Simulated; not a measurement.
Program: an electronic-structure code.

input.yaml

```yaml
crystal:
  periodic: [false, false, false]
  atoms:
    - { symbol: Ga, position_ang: [-0.12656, 0.011001, -0.031496] }
    - { symbol: C, position_ang: [0.050506, -0.022455, 1.922906] }
    - { symbol: H, position_ang: [-0.767286, -0.61374, 2.364261] }
    - { symbol: H, position_ang: [1.008873, -0.451081, 2.250295] }
    - { symbol: H, position_ang: [-0.03076, 0.998512, 2.328656] }
    - { symbol: O, position_ang: [1.238107, -0.523112, -1.06125] }
    - { symbol: H, position_ang: [2.021951, -0.81518, -0.585851] }
    - { symbol: H, position_ang: [0.02344, 0.111001, -0.031496] }
basis:
  gaussian: { orbitals: def2-SVP }
hamiltonian:
  xc: pbe0
  dispersion: d4
md:
  timestep: 0.5
  n_steps: 25
  ensemble: nvt_nose_hoover
  temperature: 1000.0
  initial_velocities: maxwell_boltzmann
  seed: 875059
  nose_hoover: { tau: 50.0, chain_length: 3 }
```

Command:

```bash
$ dft run input.yaml --threads 1 --pin off --max-ram 2048MiB --backend cpu --events-out ev --progress --plain --runs-dir out
```

**Question.** What happens when this is run, and what is wrong with the input?

**Answer.** The last atom was typed 0.18 Å from the first. The program accepted the input, but its numbers aren't properties of this system. All steps were run.

```
md step     0: t =     0.00 fs  T =  1000.0 K  F+E_penalty+E_count = -54678.44328836 eV  E_kin = 0.775560 eV  conserved = -54677.66772837 eV  (28 SCF iters)
[... lines left out ...]
Total energy: -55518.41276645 eV, -2040.2640374354 hartree
Atom 0 at    -0.460196    -0.220511    -0.039890 Å, force     2.942494    -0.315588    -0.674768 eV/Å
Atom 1 at     0.036497    -0.029440     1.949133 Å, force    -0.708677     0.027953     0.009430 eV/Å
Atom 2 at    -0.736069    -0.606306     2.476254 Å, force     0.070115     0.009661     0.200263 eV/Å
Atom 3 at     1.034990    -0.457196     2.125015 Å, force    -0.004816     0.024917    -0.222341 eV/Å
Atom 4 at    -0.018417     1.025322     2.269504 Å, force     0.038412    -0.122578    -0.155763 eV/Å
Atom 5 at     1.200763    -0.510364    -1.041315 Å, force    -2.091049     0.342394     0.701652 eV/Å
Atom 6 at     1.933512    -0.847410    -0.506833 Å, force    -0.244611     0.034470     0.141476 eV/Å
Atom 7 at    23.879320    16.009615    -0.086367 Å, force    -0.001868    -0.001227     0.000049 eV/Å
Dipole moment:    -2.784136    -1.790342     0.539344 e Å
```

The PBE0-D4/def2-SVP dynamics run behind this (8 atoms in its input) needed 82 s of wall time on one thread of Arm Neoverse V1, with a peak memory of 0.17 GiB. The host was shared, and the program was a development build.
